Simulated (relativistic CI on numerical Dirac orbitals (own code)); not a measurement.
Computed by Dirac-Coulomb-Breit CI, orbitals from a KLI potential per configuration, model QED (radiative potential, 1s self-energy scaled to tabulated hydrogen-like ionisation energies up to Z = 110 and extrapolated), unscaled Slater integrals (own radial code, finite nucleus).

The strongest absorption lines from the ground level of an ion, among the configurations computed and to levels below about 656 eV (vacuum wavelength in nm, gf): 2.1381 (1.4), 2.1457 (4.1), 2.1624 (8.9), 2.1701 (1), 2.2017 (8.4), 2.5519 (0.49), 2.6476 (0.6), 2.8903 (1.1).

Task: Which ion is it?
A. Rg⁶⁹⁺
B. Es⁵⁷⁺
C. Ts⁷⁵⁺
D. Rg⁷¹⁺

Result: A. Rg⁶⁹⁺ has 42 electrons and the ground level 4s²4p⁶4d⁶ ³F4; the strongest line goes to 4s²4p⁶4d⁵4f ³F°4. The pattern of lines fixes the number of electrons, and along that sequence the line energies rise steadily with the charge (about as its square where n changes within one kind of shell, about linearly where n is kept but much faster in heavy ions where fine structure, which grows about as Z⁴, sets the gap, and irregularly where shells cross), which fixes Z. Configurations outside the model, such as inner-shell arrays, can give stronger lines. At this charge energies of transitions that change n are usually good to better than 1 %, and those within a shell (Δn = 0) to a few per cent.

LS names give the leading component of a level, which can be under half, so a name can repeat, a term be missing and a line seem to break the LS rules.

Run time: the calculation behind this needed 1.7 s of wall time on one thread (processor not recorded).
